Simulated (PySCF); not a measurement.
Cost against size for one kind of job: PySCF 2.14.0, density-fitted response routines, TDDFT CAM-B3LYP/def2-SVPD, vertical, gas phase, core orbitals frozen in the response; work: 8 singlets by full TDDFT, 3 Tamm–Dancoff triplets, polarisability. Hardware: an Arm Neoverse N1 with one thread, no GPU, shared host. Times come from a shared host and carry two figures at best. Peak memory is the resident size of the whole Python process, interpreter and libraries included.

```tsv
species (SMILES)	atoms	electrons	basis functions	SCF cycles	wall time	peak memory
C#CBOC(F)F	10	52	173	13	?	?
C[Si@](O)([SiH3])C#N	13	62	187	13	?	?
C[Si@@H]([SiH3])[SiH2]N	16	66	200	12	65 s	0.92 GiB
Cl[Si@H]1SCC12CCC2	17	86	250	12	2.2 min	1.2 GiB
[SiH3]CC(=S)C1(Cl)CC1	17	86	250	14	?	?
```

Problem. Estimate the withheld figures.

Solution. `C#CBOC(F)F`: 42 s, 0.74 GiB; `C[Si@](O)([SiH3])C#N`: 58 s, 0.88 GiB; `[SiH3]CC(=S)C1(Cl)CC1`: 2.3 min, 1.2 GiB.
